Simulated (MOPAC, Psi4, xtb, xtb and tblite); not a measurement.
Two geometries of SMILES c1(ccsc1-c1ccc[se]1)OC (C₉H₈OSSe), relaxed at GFN2-xTB with one dihedral held; other torsions can differ between them too.

Structure A

```
20

C      2.1594    -1.7147     1.2710
O      1.0179    -1.1202     0.6996
C      1.1299     0.1719     0.2865
C      2.2861     0.9848     0.3753
C      2.0902     2.2340    -0.1221
S      0.4970     2.4564    -0.7112
C      0.0556     0.8298    -0.2872
C     -1.2652     0.3429    -0.5413
C     -1.7647    -0.9046    -0.2672
C     -3.1129    -1.1017    -0.6302
C     -3.7204    -0.0273    -1.1987
Se    -2.5795     1.4293    -1.3403
H      1.8653    -2.7313     1.5274
H      2.9925    -1.7474     0.5617
H      2.4735    -1.1894     2.1788
H      3.2240     0.6622     0.7889
H      2.7943     3.0395    -0.1759
H     -1.1636    -1.6686     0.1912
H     -3.6205    -2.0379    -0.4669
H     -4.7370     0.0299    -1.5441
```

Structure B

```
20

C      2.1712    -1.7634     1.1964
O      1.0135    -1.0946     0.7588
C      1.1365     0.2194     0.4247
C      2.3032     1.0142     0.3819
C      2.0529     2.2586    -0.1072
S      0.4044     2.4875    -0.5284
C     -0.0019     0.8942     0.0319
C     -1.2766     0.2752    -0.1500
C     -2.4989     0.8846    -0.2456
C     -3.5658     0.0313    -0.5972
C     -3.2096    -1.2601    -0.8217
Se    -1.3922    -1.5509    -0.5831
H      1.8624    -2.7853     1.4090
H      2.9441    -1.7711     0.4212
H      2.5719    -1.3064     2.1069
H      3.2801     0.6853     0.6860
H      2.7480     3.0610    -0.2507
H     -2.6273     1.9366    -0.0510
H     -4.5809     0.3827    -0.6797
H     -3.8683    -2.0617    -1.1028
```

Q: Which is lower in energy at the level PBE0-D3(BJ)/def2-SVP // GFN2-xTB (Psi4), and by how much?

A: A is lower, by 5.71 kJ/mol (dihedral S6–C7–C8–Se12: 0° in A, 140° in B).

E(B) − E(A) in kJ/mol at the other levels, on the same two geometries: GFN2-xTB (xtb and tblite) -12.04; PBE0/def2-SVP // GFN2-xTB (Psi4) 6.80; PBE/def2-SVP // GFN2-xTB (Psi4) 7.71; PBE-D3(BJ)/def2-SVP // GFN2-xTB (Psi4) 6.73; AM1, restricted, heats of formation // GFN2-xTB (MOPAC) 11.08; PM6, restricted, heats of formation // GFN2-xTB (MOPAC) -15.51; GFN1-xTB // GFN2-xTB (xtb) 7.26.
